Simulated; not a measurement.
Values are calculated unless marked as measured or tabulated.
Species: Pu2+. Configuration: [Xe] 4f14 5d10 5f6 6s1 6p6 6d1 (not the ground configuration).

Code: a radial shooting solver on a logarithmic mesh with Libxc functionals. Model: scalar-relativistic Kohn-Sham, TASK exchange with Perdew-Wang LDA correlation, spin-polarised, spherical densities, finite nucleus; open shells are filled with parallel spins first (spin-orbit coupling, left out, can overturn this in heavy ions); meta-GGA in the generalised Kohn-Sham scheme; Fermi nuclear charge, rms radius 5.8948 fm.

Energy parts (eV):
| part | energy |
|---|---|
| total | -804044.92 |
| kinetic | 952878.69 |
| electron-nucleus | -2040845.74 |
| Hartree | 297174.38 |
| exchange-correlation | -13252.25 |

Orbitals (lengths in bohr, moments of r in powers of bohr):
orbital  occ.  eigenvalue (eV)       <r^4>      <r>      <r^2>
1s up       1        -122341.7   1.750e-07  0.01323  0.0002466
1s down     1        -122341.6   1.750e-07  0.01323  0.0002466
2s up       1        -23124.41  0.00002372  0.05551   0.003673
2s down     1        -23124.33  0.00002372  0.05551   0.003673
2p up       3        -19081.57  0.00002205  0.05202   0.003320
2p down     3        -19081.50  0.00002205  0.05202   0.003320
3s up       1        -5908.542   0.0008362   0.1433    0.02353
3s down     1        -5907.591   0.0008360   0.1433    0.02352
3p up       3        -4789.082    0.001013   0.1480    0.02543
3p down     3        -4788.078    0.001013   0.1480    0.02543
3d up       5        -3843.457   0.0007850   0.1348    0.02122
3d down     5        -3842.645   0.0007848   0.1348    0.02122
4s up       1        -1544.947     0.01673   0.3096     0.1081
4s down     1        -1544.276     0.01674   0.3096     0.1082
4p up       3        -1177.925     0.02345   0.3342     0.1268
4p down     3        -1177.349     0.02344   0.3342     0.1268
4d up       5        -817.2290     0.02930   0.3463     0.1380
4d down     5        -816.5717     0.02926   0.3463     0.1380
4f up       7        -438.4761     0.03267   0.3406     0.1356
4f down     7        -437.4376     0.03249   0.3405     0.1354
5s up       1        -361.8674      0.2994   0.6425     0.4616
5s down     1        -359.0274      0.2948   0.6402     0.4583
5p up       3        -246.9402      0.4980   0.7246     0.5896
5p down     3        -243.0074      0.4865   0.7205     0.5830
5d up       5        -127.6738       1.015   0.8478     0.8171
5d down     5        -122.2302      0.9863   0.8401     0.8033
5f up       6         -19.9121       8.510    1.299      2.045
6s up       1         -70.2276       7.103    1.410      2.224
6p up       3         -41.5365       16.00    1.716      3.304
6p down     3         -36.1736       18.51    1.773      3.531
6d up       1         -14.4471       81.33    2.475      7.030

The highest occupied level is 6d up at -14.447 eV. The density falls to 0.001 e/bohr^3 at r = 3.87 bohr.

Empty levels of this run are not shown, since the potential may be unsettled where no density lies.

Timing: the run behind this took 0.32 s (wall time) on one thread (processor not recorded).
